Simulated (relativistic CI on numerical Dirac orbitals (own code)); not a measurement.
## One change at a time: Ac XXXVIII

Base calculation: Dirac-Coulomb-Breit CI, orbitals from a KLI potential per configuration, model QED, unscaled Slater integrals.

Configuration list (outside the closed core [Ar] 3d10): 4s²4p⁶4d¹⁰4f⁶, 4s²4p⁶4d⁹4f⁷, 4s²4p⁶4d¹⁰4f⁵5s, 4s²4p⁶4d¹⁰4f⁵5p, 4s²4p⁵4d¹⁰4f⁷, 4s²4p⁶4d¹⁰4f⁴5s², 4s²4p⁶4d¹⁰4f⁴5s5p, 4s²4p⁶4d¹⁰4f⁵6p, 4p⁶4d¹⁰4f⁸. Levels of other configurations are missing.

Variants: (1) P86 correlation estimate; (2) configuration mixing switched off; (3) QED terms removed. Shifts of the energy above 4s²4p⁶4d¹⁰4f⁶ ⁵D0, in cm⁻¹, for the lowest level and the first level of each name with at least 55 % of one term (blank where a level changes its place among those of its configuration and J or its character, or is not in the variant):

| Level | Base | Δ(1) | Δ(2) | Δ(3) |
| --- | --- | --- | --- | --- |
| 4s²4p⁶4d¹⁰4f⁶ ⁵D0 | 0.0 | 0.0 | 0.0 | 0.0 |
| 4s²4p⁶4d¹⁰4f⁶ ⁷F0 | 134603.1 | -0.2 | -113.5 | -589.0 |
| 4s²4p⁶4d¹⁰4f⁶ ³O11 | 293402.8 | -1.0 | -1558.2 | -882.4 |
| 4s²4p⁶4d¹⁰4f⁶ ³O12 | 298476.1 | -1.3 | -1967.6 | -887.6 |

At this charge energies of transitions that change n are usually good to better than 1 %, and those within a shell (Δn = 0) to a few per cent. Terms inside the open d or f shell come out 10 to 20 % too wide with unscaled integrals.

Ionisation energy from the two ground configurations alone: base 1604.59 eV; P86 correlation estimate 1606.79 eV. The NIST ASD value (theoretical) is 1610 eV.

LS names give the leading component of a level, which can be under half, so a name can repeat, a term be missing and a line seem to break the LS rules.

Timing: 4 timed runs behind this took 13 to 16 s of wall time each, on one thread (processor not recorded).
